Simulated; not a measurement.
Values are calculated unless marked as measured or tabulated.
Species: the tungsten ion W4+. Configuration: [Kr] 4d10 4f14 5s1 5p6 5d2 6s1 (not the ground configuration). Code: a radial shooting solver on a logarithmic mesh with Libxc functionals. Model: scalar-relativistic Kohn-Sham, SOGGA, spin-polarised, spherical densities, point nucleus; open shells are filled with parallel spins first (spin-orbit coupling, left out, can overturn this in heavy ions).

X-ray form factor f0, the Fourier transform of the density (f0(0) = 70):

| sin(theta)/lambda (1/angstrom) | f0 (electrons) |
|---|---|
| 0.05 | 69.365 |
| 0.1 | 67.587 |
| 0.15 | 64.979 |
| 0.2 | 61.898 |
| 0.25 | 58.635 |
| 0.3 | 55.373 |
| 0.4 | 49.211 |
| 0.5 | 43.741 |
| 0.6 | 38.991 |
| 0.8 | 31.316 |
| 1 | 25.557 |
| 1.25 | 20.568 |
| 1.5 | 17.438 |
| 2 | 13.806 |

Timing: the run behind this took 0.36 s of wall time on one thread (processor not recorded).
